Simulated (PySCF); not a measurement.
PySCF input:

```python
from pyscf import gto, scf, dft

mol = gto.M(
    atom='''
    O     1.12597235    0.31349809   -0.45928207
    B     0.00766325   -0.00083978    0.02086262
    O    -1.16366227   -0.30936783    0.35667418
    H     2.03405412   -0.00587611   -0.34018973
    H    -1.77085104   -0.02296707    1.05673972
    ''',
    basis='def2-tzvpd',
    charge=1,
    spin=0,
    verbose=4,
)

mf = dft.RKS(mol, xc='m06l').density_fit(auxbasis='def2-universal-jkfit')
mf.grids.level = 4
mf.conv_tol = 1e-9
mf.max_cycle = 100
mf.max_memory = 1500
mf.kernel()
if not mf.converged:
    mf = mf.newton()
    mf.kernel(mf.make_rdm1())
mf.analyze()
```

Problem. Predict the final energy.

Solution. -176.33193 Eh (M06-L/def2-TZVPD).
